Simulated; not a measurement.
Values are calculated unless marked as measured or tabulated.
Fm+, configuration [Rn] 5f12 7s1 (the NIST ground configuration). Level of theory: Dirac Kohn-Sham, OLYP, spin-unpolarised, spherical densities, point nucleus; open shells fill j = l - 1/2 first (a radial shooting solver on a logarithmic mesh with Libxc functionals).

Unscreened Slater integrals over Kohn-Sham orbitals (eV). Large and small components are both included.

integral           value
F0(7s1/2,7s1/2)   6.8889
F0(7s1/2,5f7/2)   8.7721
G3(7s1/2,5f7/2)  0.48571
F0(7s1/2,5f5/2)   8.7991
G3(7s1/2,5f5/2)  0.44355
F0(7s1/2,6p3/2)   8.4633
G1(7s1/2,6p3/2)   1.0854
F0(5f7/2,5f7/2)   22.017
F2(5f7/2,5f7/2)   10.720
F4(5f7/2,5f7/2)   6.9459
F6(5f7/2,5f7/2)   5.0831
F0(5f7/2,5f5/2)   22.422
F2(5f7/2,5f5/2)   10.940
F4(5f7/2,5f5/2)   7.0971
G2(5f7/2,5f5/2)   10.921
G4(5f7/2,5f5/2)   7.0872
G6(5f7/2,5f5/2)   5.1902
F0(5f7/2,6p3/2)   16.720
F2(5f7/2,6p3/2)   7.0346
G2(5f7/2,6p3/2)   4.4621
G4(5f7/2,6p3/2)   3.2793
F0(5f5/2,5f5/2)   22.847
F2(5f5/2,5f5/2)   11.183
F4(5f5/2,5f5/2)   7.2660
F0(5f5/2,6p3/2)   16.887
F2(5f5/2,6p3/2)   6.9620
G2(5f5/2,6p3/2)   4.2362
G4(5f5/2,6p3/2)   3.1416
F0(6p3/2,6p3/2)   14.599
F2(6p3/2,6p3/2)   7.9393

The run behind this took 0.3 s of wall time on one thread (processor not recorded).
